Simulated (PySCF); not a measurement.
C3H12OSi2.
Cartesian coordinates in Å at the PBE0-D3(BJ)/def2-SVP level; atoms count from 1:
```
atom  x, y, z in Å
C1    -1.458    0.834   -1.008
C2    -1.695   -0.594   -0.519
C3    -3.109   -1.083   -0.830
Si4   -0.413   -1.784   -1.217
O5     1.116   -1.290   -0.825
Si6    2.432   -0.458   -0.295
H7    -2.184    1.534   -0.562
H8    -0.450    1.196   -0.753
H9    -1.566    0.903   -2.103
H10   -1.548   -0.619    0.578
H11   -3.291   -2.100   -0.447
H12   -3.867   -0.420   -0.380
H13   -3.298   -1.098   -1.917
H14   -0.626   -3.156   -0.664
H15   -0.528   -1.838   -2.709
H16    2.447   -0.410    1.199
H17    2.406    0.942   -0.817
H18    3.674   -1.133   -0.773
```

Computed with PySCF at PBE0/pcSseg-1, non-relativistic, on one gas-phase PBE0-D3(BJ)/def2-SVP geometry that isn't relaxed in the solvent. The solvent is an IEF-PCM continuum (cavity from Bondi-type radii × 1.2). Only the electrostatic response of the medium enters.

```
run  E − E(gas) (kcal/mol)  HOMO (eV)  HOMO–LUMO gap (eV)  dipole (D)
gas                   0.00      -7.88                8.18        0.96
  P                  -0.36      -7.80                8.16        1.06
  Q                  -0.91      -7.74                8.12        1.22
```

**Question.** The runs were made in acetonitrile and cyclohexane. Which run belongs to which solvent?

**Answer.** P = cyclohexane, Q = acetonitrile. The dielectric constants are 2.017 (cyclohexane), 35.69 (acetonitrile), and the energy falls further as ε rises. In this model the ground state sees the solvent through ε alone.

**Question.** How constant is the ratio of the lowering to (ε − 1)/(2ε + 1)?

**Answer.** 
```json
{"solvent": "cyclohexane", "(ε − 1)/(2ε + 1)": "0.202", "E − E(gas) (kcal/mol)": "-0.36", "ratio (kcal/mol)": "-1.8", "polarisation term (kcal/mol)": "-0.37"}
{"solvent": "acetonitrile", "(ε − 1)/(2ε + 1)": "0.479", "E − E(gas) (kcal/mol)": "-0.91", "ratio (kcal/mol)": "-1.9", "polarisation term (kcal/mol)": "-0.99"}
```

The ratio changes by +6.9 % in size from cyclohexane to acetonitrile. The polarisation term is half the interaction of the solute with the induced surface charges.

Time: 61 s of wall time; peak memory 0.97 GiB. Hardware: one thread of an AMD EPYC (shared host). This is the whole shielding run at PBE0/pcSseg-1 in acetonitrile, SCF included.
